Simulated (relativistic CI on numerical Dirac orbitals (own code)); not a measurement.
Cf²⁵⁺: computed level list

Method of calculation: Dirac-Coulomb-Breit CI, separate exchange-only KLI orbitals for each configuration, QED by a radiative potential, unscaled Slater integrals (own radial code, finite nucleus).

CI space (outside the closed core [Kr] 4d10 4f14): 5s2.5p6.5d5, 5s2.5p6.5d4.5f, 5s2.5p5.5d6, 5s2.5p6.5d4.6p, 5s2.5p6.5d3.5f.6s, 5s2.5p6.5d3.6s.6p, 5s2.5p6.5d3.6s2, 5s2.5p6.5d2.5f.6s2, 5s2.5p6.5d2.6s2.6p, 5p6.5d7, 5p5.5d8. Double excitations out of closed p, d and f shells are left out; levels of such configurations are missing from the list, as are those of other unlisted configurations, and high levels can miss mixing partners.

The lowest level is 5s2.5p6.5d5 4P_5/2, with 27 % of that term; Hund's rules for 5s2.5p6.5d5 give 6S with J = 5/2, of which the calculation keeps J, while another term leads.

| No. | Configuration | Term | J | E (cm⁻¹) | % | Next component (%) | Landé g | Lifetime (s) |
| --- | --- | --- | --- | --- | --- | --- | --- | --- |
| 1 | 5s2.5p6.5d5 | 4P | 5/2 | 0 | 27 | 24 2D | 1.320 |  |
| 2 | 5s2.5p6.5d5 | 6S | 5/2 | 98605 | 37 | 22 2F | 1.343 | 2.99e-05 |
| 3 | 5s2.5p6.5d5 | 4G | 7/2 | 125725 | 33 | 24 2F | 1.168 | 5.70e-05 |
| 4 | 5s2.5p6.5d5 | 4D | 3/2 | 128457 | 39 | 29 4P | 1.174 | 2.46e-05 |
| 5 | 5s2.5p6.5d5 | 2H | 11/2 | 131280 | 43 | 34 4G | 1.112 |  |
| 6 | 5s2.5p6.5d5 | 2G | 9/2 | 140818 | 30 | 30 4G | 1.142 | 1.28e-02 |
| 7 | 5s2.5p6.5d5 | 2D | 5/2 | 147635 | 30 | 29 4D | 1.138 | 5.36e-04 |
| 8 | 5s2.5p6.5d5 | 4P | 1/2 | 153478 | 44 | 29 2S | 1.804 | 2.04e-03 |
| 9 | 5s2.5p6.5d5 | 2F | 7/2 | 157997 | 40 | 33 2G | 1.079 | 9.73e-04 |
| 10 | 5s2.5p6.5d5 | 2D | 3/2 | 190685 | 60 | 21 4F | 0.797 | 2.04e-04 |
| 11 | 5s2.5p6.5d5 | 6S | 5/2 | 222831 | 32 | 28 2D | 1.300 | 1.29e-05 |
| 12 | 5s2.5p6.5d5 | 4D | 7/2 | 241742 | 52 | 41 4G | 1.216 | 2.38e-05 |
| 13 | 5s2.5p6.5d5 | 2I | 11/2 | 245155 | 50 | 49 4G | 1.093 | 3.52e-05 |
| 14 | 5s2.5p6.5d5 | 4G | 9/2 | 248848 | 61 | 36 2G | 1.148 | 3.54e-05 |
| 15 | 5s2.5p6.5d5 | 4D | 1/2 | 255328 | 77 | 16 2S | 0.492 | 1.93e-05 |
| 16 | 5s2.5p6.5d5 | 2I | 13/2 | 258597 | 100 |  | 1.075 | 1.69e-04 |
| 17 | 5s2.5p6.5d5 | 4P | 3/2 | 259364 | 53 | 34 4F | 1.178 | 1.29e-05 |
| 18 | 5s2.5p6.5d5 | 2F | 5/2 | 262802 | 42 | 31 4D | 1.024 | 2.38e-05 |
| 19 | 5s2.5p6.5d5 | 2H | 9/2 | 275498 | 52 | 47 4F | 1.108 | 1.92e-05 |
| 20 | 5s2.5p6.5d5 | 2G | 7/2 | 281151 | 61 | 35 2F | 0.992 | 6.54e-05 |
| 21 | 5s2.5p6.5d5 | 4F | 5/2 | 282467 | 64 | 26 2D | 1.052 | 1.87e-05 |
| 22 | 5s2.5p6.5d5 | 2D | 3/2 | 286718 | 86 | 11 4D | 0.856 | 4.52e-05 |
| 23 | 5s2.5p6.5d5 | 4P | 1/2 | 297379 | 42 | 38 2P | 1.774 | 2.33e-05 |
| 24 | 5s2.5p6.5d5 | 2G | 7/2 | 298645 | 46 | 34 2F | 1.040 | 3.40e-05 |
| 25 | 5s2.5p6.5d5 | 2G | 9/2 | 316850 | 78 | 12 2H | 1.108 | 5.95e-05 |
| 26 | 5s2.5p6.5d5 | 2P | 3/2 | 347871 | 74 | 24 2D | 1.189 | 5.28e-05 |
| 27 | 5s2.5p6.5d5 | 2D | 5/2 | 353673 | 72 | 13 4D | 1.215 | 2.47e-05 |
| 28 | 5s2.5p6.5d5 | 2F | 5/2 | 368589 | 31 | 31 4P | 1.202 | 8.38e-06 |
| 29 | 5s2.5p6.5d5 | 2F | 7/2 | 387446 | 29 | 28 4F | 1.191 | 1.16e-05 |
| 30 | 5s2.5p6.5d5 | 2D | 3/2 | 393065 | 31 | 30 4D | 0.983 | 9.27e-06 |
| 31 | 5s2.5p6.5d5 | 2H | 11/2 | 393316 | 56 | 27 2I | 1.075 | 1.44e-05 |
| 32 | 5s2.5p6.5d5 | 2G | 9/2 | 407630 | 56 | 18 4F | 1.119 | 1.63e-05 |
| 33 | 5s2.5p6.5d5 | 2D | 5/2 | 417627 | 63 | 22 2F | 1.116 | 1.44e-05 |
| 34 | 5s2.5p6.5d5 | 2G | 7/2 | 423611 | 54 | 34 2F | 1.012 | 1.61e-05 |
| 35 | 5s2.5p6.5d5 | 2P | 1/2 | 440381 | 53 | 35 2S | 1.257 | 1.53e-05 |
| 36 | 5s2.5p6.5d5 | 2D | 3/2 | 473443 | 75 | 17 2P | 0.872 | 1.15e-05 |
| 37 | 5s2.5p6.5d5 | 2D | 5/2 | 531450 | 41 | 23 2F | 1.155 | 6.51e-06 |
| 38 | 5s2.5p5.5d6 | 6F° | 11/2 | 1047836 | 41 | 39 4G° | 1.311 | 2.36e-10 |
| 39 | 5s2.5p5.5d6 | 2D° | 5/2 | 1064456 | 29 | 28 4P° | 1.292 | 1.95e-10 |
| 40 | 5s2.5p5.5d6 | 4D° | 7/2 | 1066289 | 37 | 18 2F° | 1.302 | 5.46e-11 |
| 41 | 5s2.5p5.5d6 | 4F° | 9/2 | 1073888 | 41 | 24 6D° | 1.289 | 2.19e-10 |
| 42 | 5s2.5p5.5d6 | 2P° | 1/2 | 1093999 | 38 | 22 2S° | 1.220 | 2.32e-10 |
| 43 | 5s2.5p5.5d6 | 2D° | 5/2 | 1109819 | 11 | 10 4P° | 1.176 | 1.50e-11 |
| 44 | 5s2.5p5.5d6 | 4D° | 7/2 | 1119541 | 33 | 21 2F° | 1.240 | 3.41e-11 |
| 45 | 5s2.5p5.5d6 | 2P° | 3/2 | 1128477 | 21 | 18 4P° | 1.583 | 1.10e-11 |

Energies count from the lowest computed level; ° marks odd parity; lifetimes are radiative, by E1, M1, E2, M2, E3 decay to levels of this space only; some are left blank where a channel outside the calculation adds to the decay or the decay crosses a small, uncertain gap.

The mean weight of the leading LS term, summed over parents, in these 45 levels is 48 %, and that of the leading jj configuration (from the same eigenvectors) 93 %, so jj coupling describes them better and the LS labels are nominal.

At this charge energies of transitions that change n are usually good to better than 1 %, and those within a shell (Δn = 0) to a few per cent. Terms inside the open d or f shell come out 10 to 20 % too wide with unscaled integrals.

LS names give the leading component of a level, which can be under half, so a name can repeat, a term be missing and a line seem to break the LS rules.

Cost: the run behind this took 1.1 s of wall time on one thread of Intel Xeon 6975P-C (Granite Rapids). The host was shared with other jobs.
